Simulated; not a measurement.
Values are calculated unless marked as measured or tabulated.
Rg, 111 electrons, occupied as [Rn] 5f14 6d10 7s1 (a chosen configuration; the ground configuration is not known).

Code: a radial shooting solver on a logarithmic mesh with Libxc functionals. Model: scalar-relativistic Kohn-Sham, r2SCAN, spin-polarised, spherical densities, finite nucleus; open shells are filled with parallel spins first (spin-orbit coupling, left out, can overturn this in heavy ions); meta-GGA in the generalised Kohn-Sham scheme; Fermi nuclear charge, rms radius 6.05 fm (estimated from 0.836 A^(1/3) + 0.57 fm); hard spherical wall at 2 bohr.

Energy parts (hartree):
| part | energy |
|---|---|
| total | -45767.4988 |
| kinetic | 60203.8371 |
| electron-nucleus | -121961.7256 |
| Hartree | 16666.6282 |
| exchange-correlation | -676.2385 |

Orbitals (lengths in bohr, moments of r in powers of bohr; <r^-3> diverges for s and p1/2; r(90%) holds 90 % of the orbital's charge):
orbital  occ.  eigenvalue (hartree)  <r^-3>  <1/r>  r(90%)
1s up       1             -6893.519       -  182.7  0.0190
1s down     1             -6893.514       -  182.7  0.0190
2s up       1             -1395.986       -  43.18  0.0663
2s down     1             -1395.983       -  43.18  0.0663
2p up       3             -1054.925  111200  30.99  0.0692
2p down     3             -1054.922  111200  30.99  0.0692
3s up       1             -371.5188       -  15.42   0.161
3s down     1             -371.5158       -  15.42   0.161
3p up       3             -280.2208   29200  12.13   0.178
3p down     3             -280.2179   29200  12.13   0.178
3d up       5             -223.5187    2589  10.92   0.169
3d down     5             -223.5156    2589  10.92   0.169
4s up       1             -103.6326       -  6.735   0.333
4s down     1             -103.6265       -  6.735   0.333
4p up       3             -74.04283    8447  5.509   0.376
4p down     3             -74.03641    8448  5.509   0.376
4d up       5             -52.37895   705.9  4.925   0.397
4d down     5             -52.37200   705.9  4.925   0.397
4f up       7             -32.13154   165.0  4.560   0.390
4f down     7             -32.12521   165.0  4.560   0.390
5s up       1             -24.47111       -  3.159   0.652
5s down     1             -24.46282       -  3.159   0.652
5p up       3             -14.77504    2342  2.593   0.758
5p down     3             -14.76589    2343  2.594   0.758
5d up       5              -6.96815   171.4  2.205   0.879
5d down     5              -6.95545   171.5  2.206   0.879
6s up       1              -2.41328       -  1.397    1.35
6s down     1              -2.40069       -  1.396    1.35
6p up       3               0.13059   486.7  1.145    1.53
5f up       7               0.13978   27.53  1.733    1.14
6p down     3               0.14388   488.3  1.147    1.52
5f down     7               0.15430   27.56  1.733    1.14
6d up       5               2.53047   41.11  1.040    1.62
6d down     5               2.55595   41.52  1.044    1.62
7s up       1               4.32511       -  1.153    1.71
7s down     0               4.38721       -  1.154    1.71
6f up       0               5.34330   13.79  1.094    1.68
6f down     0               5.38315   13.91  1.098    1.68
7p up       0               6.86307   704.1  1.197    1.74
7p down     0               6.91736   698.8  1.193    1.74
7d up       0               9.75761   76.59  1.243    1.75
7d down     0               9.79459   75.95  1.238    1.75

The highest occupied level is 7s up at 117.69 eV. Summed over all electrons, <r^2> = 46.71 bohr^2, which gives a Langevin (diamagnetic) susceptibility term of -37 x 10^-6 cm^3/mol. The pressure on the wall is 29200 GPa. Spin moment in Bohr magnetons: 1. The electron density at the nucleus is 3.696e+07 e/bohr^3 (large components only). The spin density at the nucleus is 10634 e/bohr^3 (1s 43, 2s 16, 3s 9, 4s 6, 5s 14, 6s 39, 7s 10508). The density falls to 0.001 e/bohr^3 at r = 1.98 bohr.

Time and hardware: the calculation behind this needed 0.34 s on one thread (processor not recorded).
